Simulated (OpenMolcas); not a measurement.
# Rn6+: effect of the active space

```
Program             : OpenMolcas 26.06
Method              : SS-CASPT2 or its RAS form, IPEA 0.25 Eh, imaginary shift 0.1 Eh
Basis               : ANO-RCC-VTZP
Scalar Hamiltonian  : DKH2, point nucleus
Spin-orbit coupling : RASSI with atomic mean-field integrals over the reference wave functions, term energies averaged over their components
```

A. 2 electrons in 4 orbitals (6s 6p); 2S+1 = 3 even, 3 roots; 2S+1 = 1 even, 7 roots; 2S+1 = 3 odd, 3 roots; 2S+1 = 1 odd, 3 roots; closed shells correlated: 5d; CASPT2 step of the order of 4 core-seconds
B. 2 electrons in 8 orbitals (6s 6p 7s 7p); 2S+1 = 3 even, 3 roots; 2S+1 = 1 even, 7 roots; 2S+1 = 3 odd, 3 roots; 2S+1 = 1 odd, 3 roots; closed shells correlated: 5d; CASPT2 step about 6 core-seconds
C. 2 electrons in 9 orbitals (RAS2 6s 6p; RAS3 6d, at most 2 electrons); 2S+1 = 3 even, 3 roots; 2S+1 = 1 even, 7 roots; 2S+1 = 3 odd, 3 roots; 2S+1 = 1 odd, 3 roots; closed shells correlated: 5d; CASPT2 step roughly 8 core-seconds

Energies in cm-1 above 6s2 1S0.

```json
{"Level": "6s2 1S0", "A": "0.0", "B": "0.0", "C": "0.0"}
{"Level": "6s 6p 3P* 0", "A": "107270", "B": "107060", "C": "107700"}
{"Level": "6s 6p 3P* 1", "A": "114240", "B": "113970", "C": "114650"}
{"Level": "6s 6p 3P* 2", "A": "149830", "B": "149620", "C": "150220"}
{"Level": "6s 6p 1P* 1", "A": "170460", "B": "170100", "C": "171250"}
{"Level": "6p2 3P0", "A": "246190", "B": "247130", "C": "247060"}
{"Level": "6p2 3P1", "A": "279900", "B": "279600", "C": "280350"}
{"Level": "6p2 1D2 [64 %]", "A": "281410", "B": "280270", "C": "283250"}
```

Among A to C the level of the table that moves most is 6p2 1D2 [64 %], by 3000 cm-1 (lowest in B, highest in C). Moves below CASPT2's spread within the term are not significant.

Term energies are means over components that CASPT2 splits; among the terms shown or strongly mixed into the levels shown the widest spread is 28 cm-1 (6p2 1D, B). Over all roots computed the reference weight is 0.89 to 0.95 in A, 0.87 to 0.95 in B; the roots of lowest weight are the least certain, and an intruder state may touch them. Spin-orbit splittings of 6p shells tend to come out small when the coupling is added on scalar orbitals. The ¹D term of p² mixes with s d, which this space lacks (holds for A; B). Active for correlation alone: 7p 7s; no level in the range computed is led by a configuration that fills them, so any true level of that kind is missing (holds for B). Active for correlation alone: 6d; no level in the range computed is led by a configuration that fills it, so any true level of that kind is missing (holds for C). Only configurations of the active space appear. The table leaves out levels that lie high or whose names do not pair safely across all columns.

A share in square brackets marks a mixed level and gives the weight of the term that names it, the lowest over the columns. * marks odd parity.
